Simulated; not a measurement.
Reactions of `FC(F)C(F)F`.

Program: an electronic-structure code. Geometries: PBE0-D4/def2-TZVP. ΔE: electronic, gas phase. CCSD(T)/CBS adds triple-zeta CCSD(T) − MP2 to the extrapolated MP2 energy (def2 sets, frozen cores). This one scheme is used for every species. One conformer a species, not always the lowest.

```json
{"reaction": "`FC(F)C(F)F` + H₂ → `FCF` + `FCF`", "CCSD(T)/def2-SVP (kcal/mol)": "-10.0", "HF/CBS(def2) (kcal/mol)": "-16.2", "CCSD(T)/CBS(def2) (kcal/mol)": "-11.5"}
{"reaction": "`FC(F)C(F)F` + CH₃OH → `COC(F)C(F)F` + H–F", "CCSD(T)/def2-SVP (kcal/mol)": "-5.5", "HF/CBS(def2) (kcal/mol)": "-2.6", "CCSD(T)/CBS(def2) (kcal/mol)": "-7.1"}
{"reaction": "`FC(F)C(F)F` + HCl → `FC(F)Cl` + `FCF`", "CCSD(T)/def2-SVP (kcal/mol)": "8.9", "HF/CBS(def2) (kcal/mol)": "7.2", "CCSD(T)/CBS(def2) (kcal/mol)": "6.7"}
{"reaction": "`FC(F)C(F)F` + CH₃OH → `COC(F)F` + `FCF`", "CCSD(T)/def2-SVP (kcal/mol)": "-7.0", "HF/CBS(def2) (kcal/mol)": "-6.6", "CCSD(T)/CBS(def2) (kcal/mol)": "-4.3"}
```

Largest T1 diagnostic: 0.012, for `FC(F)C(F)F`.

Wall-clock times of runs on species here: PBE0-D4/def2-TZVP vibrational analysis (9 runs), 0.15 s to 2.2 min each. They ran on 2 to 8 threads of AMD EPYC 7R13 or Arm Neoverse V2 (where recorded), plus one NVIDIA H100 GPU for one of the runs. Some shared hosts and GPUs; development build.
